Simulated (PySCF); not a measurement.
Geometry:
| atom | x (Å) | y (Å) | z (Å) |
| --- | --- | --- | --- |
| In1 | 0.108 | 0.123 | -2.727 |
| N2 | 0.057 | -0.035 | -0.469 |
| C3 | 1.037 | 0.504 | 0.263 |
| C4 | 0.985 | 0.508 | 1.651 |
| C5 | -0.116 | -0.070 | 2.280 |
| C6 | -1.123 | -0.640 | 1.504 |
| C7 | -0.998 | -0.606 | 0.122 |
| H8 | 1.879 | 0.925 | -0.295 |
| H9 | 1.799 | 0.955 | 2.223 |
| H10 | -0.187 | -0.079 | 3.370 |
| H11 | -1.997 | -1.110 | 1.958 |
| H12 | -1.741 | -1.054 | -0.546 |
| Cl13 | 2.441 | 0.278 | -3.005 |
| Cl14 | -1.102 | 2.089 | -3.128 |
| Cl15 | -1.077 | -1.864 | -3.157 |

- shieldings: GIAO PBE0/pcSseg-1 (def2-TZVP on In)
- PBE0-D3(BJ)/def2-SVP geometry
- run in PySCF 2.14.0 with density-fitted response routines
- one computed conformer, scalar relativity only through the core potential, isolated molecule, rapidly exchanging positions averaged

Chemical shifts δ = σref − σ; ¹³C (σref 184.41), ¹H (σref 31.27) against TMS; ¹⁵N (σref 265.67) against NH3; HCl for ³⁵Cl (σref 943.27), all at this level.

```tsv
atoms	nucleus	count	δ (ppm)
H8/H12	¹H	2	9.15
Cl13/Cl14/Cl15	³⁵Cl	3	-36
C4/C6	¹³C	2	131.3
N2	¹⁵N	1	292.3
C5	¹³C	1	?
H9/H11	¹H	2	?
C3/C7	¹³C	2	154.3
H10	¹H	1	8.15
```

Estimate the values marked ?.

## Answers


- C5: 147.7 ppm, carbon bonded to 2 C, H
- H9/H11: 7.72 ppm, hydrogen on a carbon bonded to 2 C

In is described by an effective core potential, so it has no shielding of its own here; spin–orbit effects on the atoms bonded to it, which can be large, are absent, and the values of these neighbours are rough. Shifts are as computed, not scaled to solution data. Of 1309 compounds with measured shifts, 239 miss one by over three times the rms of a fit or turn the order of signals round; such compounds aren't used in these exercises. The averaged Cl atoms aren't alike in the static structure (σ from 961 to 992 ppm); the average presumes fast exchange among these sites. Experimental scales use liquid or dissolved standards, which lie at an offset from isolated NH3 (liquid NH3: subtract about 20 ppm). Unscaled 15N shifts of sp2 nitrogen come out 20 to 40 ppm too high even then.

Cost: the PBE0/pcSseg-1 In:def2-TZVP NMR shielding run behind this (15 atoms in its input) took 81 s of wall time on one thread of Arm Neoverse V2, with a peak memory of 1.5 GiB. The host was shared, so the time is rough.
